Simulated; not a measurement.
All-electron atom: neutral oganesson in [Rn] 5f14 6d10 7s1 7p6 7d1 (a chosen configuration; the ground configuration is not known).

All-electron calculation, Dirac Kohn-Sham, LDA (Slater exchange, Perdew-Wang correlation), spin-unpolarised, spherical densities, finite nucleus; open shells fill j = l - 1/2 first; Fermi nuclear charge, rms radius 6.14 fm (estimated from 0.836 A^(1/3) + 0.57 fm). Program: a radial shooting solver on a logarithmic mesh with Libxc functionals.

Energy parts (eV):
| part | energy |
|---|---|
| total | -1491571.16 |
| kinetic | 2278136.29 |
| electron-nucleus | -4267944.84 |
| Hartree | 518861.78 |
| exchange-correlation | -20624.40 |

Orbitals (lengths in bohr, moments of r in powers of bohr; <r^-3> diverges for s and p1/2; r(max) is where P^2 peaks):
\begin{tabular}{lrrrrrrr}
orbital & occ. & eigenvalue (eV) & <r^4> & <r^2> & r(max) & <r^-3> & small-component weight \\ \hline
1s1/2 & 2 & -221400.0 & 4.405e-08 & 0.0001160 & 0.004513 & - & 2.36e-01 \\
2s1/2 & 2 & -46245.71 & 5.048e-06 & 0.001627 & 0.03108 & - & 5.92e-02 \\
2p1/2 & 2 & -45375.07 & 2.490e-06 & 0.001008 & 0.01923 & - & 6.05e-02 \\
2p3/2 & 4 & -30617.81 & 9.226e-06 & 0.002155 & 0.03247 & 91090 & 4.34e-02 \\
3s1/2 & 2 & -12563.07 & 0.0001853 & 0.01092 & 0.09053 & - & 2.08e-02 \\
3p1/2 & 2 & -12073.76 & 0.0001450 & 0.009377 & 0.08146 & - & 2.11e-02 \\
3p3/2 & 4 & -8472.031 & 0.0003709 & 0.01536 & 0.1069 & 25430 & 1.60e-02 \\
3d3/2 & 4 & -7640.160 & 0.0002201 & 0.01116 & 0.08035 & 4628 & 1.59e-02 \\
3d5/2 & 6 & -7070.607 & 0.0002754 & 0.01265 & 0.08635 & 2923 & 1.50e-02 \\
4s1/2 & 2 & -3701.410 & 0.003462 & 0.04913 & 0.2011 & - & 8.25e-03 \\
4p1/2 & 2 & -3447.197 & 0.003251 & 0.04703 & 0.1945 & - & 8.24e-03 \\
4p3/2 & 4 & -2402.293 & 0.007218 & 0.07074 & 0.2406 & 7643 & 6.27e-03 \\
4d3/2 & 4 & -1992.662 & 0.006690 & 0.06645 & 0.2266 & 1376 & 6.04e-03 \\
4d5/2 & 6 & -1834.937 & 0.008012 & 0.07295 & 0.2379 & 833.7 & 5.66e-03 \\
4f5/2 & 6 & -1299.492 & 0.006267 & 0.06126 & 0.1927 & 230.8 & 5.30e-03 \\
4f7/2 & 8 & -1252.270 & 0.006811 & 0.06406 & 0.1975 & 206.5 & 5.15e-03 \\
5s1/2 & 2 & -1027.788 & 0.04801 & 0.1862 & 0.3978 & - & 3.24e-03 \\
5p1/2 & 2 & -908.4245 & 0.05079 & 0.1901 & 0.3987 & - & 3.15e-03 \\
5p3/2 & 4 & -596.0414 & 0.1102 & 0.2806 & 0.4832 & 2282 & 2.33e-03 \\
5d3/2 & 4 & -418.6815 & 0.1380 & 0.3087 & 0.4949 & 378.4 & 2.09e-03 \\
5d5/2 & 6 & -376.4435 & 0.1659 & 0.3385 & 0.5174 & 224.2 & 1.93e-03 \\
5f5/2 & 6 & -163.4433 & 0.2850 & 0.4236 & 0.5417 & 49.46 & 1.51e-03 \\
5f7/2 & 8 & -153.6278 & 0.3127 & 0.4435 & 0.5533 & 43.57 & 1.45e-03 \\
6s1/2 & 2 & -224.7946 & 0.7202 & 0.7224 & 0.7705 & - & 1.06e-03 \\
6p1/2 & 2 & -177.7138 & 0.8875 & 0.7957 & 0.7980 & - & 9.67e-04 \\
6p3/2 & 4 & -102.8779 & 2.168 & 1.238 & 0.9825 & 519.7 & 6.46e-04 \\
6d3/2 & 4 & -45.2611 & 4.767 & 1.776 & 1.116 & 65.48 & 4.54e-04 \\
6d5/2 & 6 & -38.1560 & 6.148 & 2.007 & 1.177 & 37.10 & 4.03e-04 \\
7s1/2 & 1 & -32.2533 & 17.92 & 3.529 & 1.616 & - & 2.35e-04 \\
7p1/2 & 2 & -19.4715 & 31.83 & 4.605 & 1.785 & - & 1.79e-04 \\
7p3/2 & 4 & -9.1066 & 115.1 & 8.582 & 2.359 & 62.67 & 9.33e-05 \\
7d3/2 & 1 & -0.7107 & 5777 & 52.17 & 4.313 & 1.551 & 1.53e-05 \\
7d5/2 & 0 & -0.5611 & 9334 & 67.37 & 5.037 & 0.6995 & 1.11e-05 \\
\end{tabular}

The highest occupied level is 7d3/2 at -0.711 eV. The electron density at the nucleus is 6.072e+07 e/bohr^3. The density falls to 0.001 e/bohr^3 at r = 4.98 bohr. Summed over all electrons, <r^2> = 139.9 bohr^2, which gives a Langevin (diamagnetic) susceptibility term of -111 x 10^-6 cm^3/mol.

Run time: the calculation behind this needed 0.36 s of wall time on one thread of Intel Xeon Platinum 8259CL. The host was shared with other jobs.
